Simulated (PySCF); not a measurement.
Consider `C=C/C(C)=N\NC` (C5H10N2). Atom numbers as in the mapped SMILES `[CH2:1]=[CH:2]/[C:3]([CH3:4])=[N:5]\[NH:6][CH3:7]`.

Computed at B3LYP-D3(BJ)/ma-def2-SVP // GFN2-xTB with PySCF (density fitting, grid level 2). Thermal corrections: GFN2-xTB frequencies, unscaled, ideal gas at 298.15 K and 1 bar, quasi-RRHO entropy.

Rank these of its positions by gas-phase deprotonation enthalpy, most acidic first.
A. C4 (methyl carbon)
B. C1 (alkene carbon)
C. N6 (amine nitrogen)

C (1503 kJ/mol), A (1614 kJ/mol), B (1653 kJ/mol).

Not ranked, since the method can't order them against a listed neighbour: C7 (1630 kJ/mol), C2 (1634 kJ/mol).

For C4 (methyl carbon), what are ΔE (electronic) and ΔG(298 K) of the loss of the proton?

ΔE = 1649 and ΔG = 1583 kJ/mol, beside ΔH = 1614 kJ/mol. The product is `C=CC([CH2-])=NNC`.

Of those listed, which site of deprotonation is favoured in toluene (IEF-PCM), and by how much?

N6 (amine nitrogen), by 99 kJ/mol over C4 (methyl carbon); the gas phase favours the same one.

Known limits: ma-def2-SVP is a small basis, whose errors can reach tens of kJ/mol; the order of C4 and C7, of C7 and C2, of C2 and C1 is undecided: the gaps lie inside the method's error (some 20 kJ/mol, one structure a species); one E/Z form of each vinyl-type anion was tried, and another may lie lower.

The PySCF run behind this (17 atoms in its input) took 7 min on one thread of AMD EPYC 7571, with a peak memory of 0.75 GiB. The host was shared with other jobs.
